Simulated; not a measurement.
Values are calculated unless marked as measured or tabulated.
Question: All-electron atom: Lv in [Rn] 5f14 6d10 7s2 7p4 (a chosen configuration; the ground configuration is not known). Code: a radial shooting solver on a logarithmic mesh with Libxc functionals. Model: Dirac Kohn-Sham, revPBE, spin-unpolarised, spherical densities, finite nucleus; open shells fill j = l - 1/2 first; Fermi nuclear charge, rms radius 6.12 fm (estimated from 0.836 A^(1/3) + 0.57 fm).

Spin-orbit splittings of the eigenvalues, e(l+1/2) - e(l-1/2), with zeta = 2 splitting/(2l+1) and mean radii in bohr:

shell  occ.  splitting (eV)  zeta (eV)  <r> j=l-1/2  <r> j=l+1/2
2p        6           13320       8879      0.02864      0.04281
3p        6            3240       2160      0.09192       0.1172
3d       10           526.5      210.6      0.09964       0.1063
4p        6               ?          ?       0.2096       0.2552
4d       10           144.5      57.80       0.2462       0.2579
4f       14           43.01      12.29       0.2368       0.2423
5p        6           274.3      182.9       0.4272       0.5146
5d       10           37.77      15.11       0.5396       0.5646
5f       14           8.525      2.436       0.6346       0.6494
6p        6           62.63      41.75       0.8907        1.109
6d       10           5.534      2.213        1.364        1.459
7p        4           6.169      4.113        2.367        3.462

Estimate the 4p splitting.

Answer: 934.3 eV (zeta = 622.9 eV).

Timing: the calculation behind this took 0.19 s of wall time on one thread of AMD EPYC 7R43. The host was shared, so the time is rough.
